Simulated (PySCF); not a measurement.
**Identify the compound**

Molecular formula: C8H14N2. Simulated spectra:

¹H NMR (300 MHz, computed): δ 3.37 (m, 2H), 2.70 (m, 2H), 2.39 (q, 2H), 1.89 (m, 1H), 1.05 (t, 3H), 0.76 (m, 2H), 0.54 (m, 2H).

¹³C{¹H} NMR (computed): δ 149.4 (C), 54.5 (CH2), 36.2 (CH2), 36.2 (CH), 28.5 (CH2), 15.2 (CH3), 9.5 (CH2).

All values are calculated (PySCF 2.14.0 with density-fitted response routines): shielding tensors at PBE0/pcSseg-1 (GIAO), structure optimised with GFN2-xTB. Averaged over atoms made equivalent by symmetry, fast rotation or ring inversion, non-relativistic, isolated molecule, one conformer.

Shifts are taken against calculated references (same method and geometry level): ¹H (31.72 ppm), ¹³C (186.93 ppm) vs TMS.

Choose the structure that fits.
A. C#CCN(C)/N=C(\C)CC
B. CCC1=NN(C2CC2)CC1
C. C=CC1=NN(C(C)C)CC1

Results:

B. 

The formula gives 3 degrees of unsaturation (2 rings in the answer). 7 carbon signals for 8 carbons: some carbons are equivalent by symmetry or fast rotation. Carbon types of the structure: 1 × C, 1 × CH, 5 × CH2, 1 × CH3, which accounts for all hydrogens. δC 149.4: C=N carbon. δC 54.5: sp3 CH2 bonded to N; pulled downfield by the heteroatom. δC 36.2: sp3 CH2 in a ring; a saturated carbon with 2 carbon neighbours and no heteroatom attached. δC 28.5: sp3 CH2; a saturated carbon with 2 carbon neighbours and no heteroatom attached. δH 3.37: hydrogen on an sp3 CH2 bonded to N; its carbon carries N, which withdraws density.

The others: C=CC1=NN(C(C)C)CC1 has carbons computed at 146.7, 139.6, 115.6, 54.0, 51.7, 32.6, 21.2, with a different DEPT pattern; C#CCN(C)/N=C(\C)CC would give 8 carbon signals, not 7.

Shifts are as computed. Against solution values, carbons near 30 ppm lie about +3 ppm off and those near 130 ppm about +5 ppm. Of 1211 compounds with measured shifts, 218 miss one by over three times the rms of a fit or turn the order of signals round; such compounds aren't used in these exercises. Multiplicities follow the n + 1 count of equivalent neighbours, as no J values were calculated; m marks all less simple cases, F and P coupling included.

Run times: 3 timed runs behind this (PBE0/pcSseg-1 NMR shielding; inputs of 24 atoms) took 40 s to 2.6 min of wall time each, on one thread of Arm Neoverse V1 or Intel Xeon 6975P-C (where recorded). Some hosts were shared with other jobs, which can slow a run.
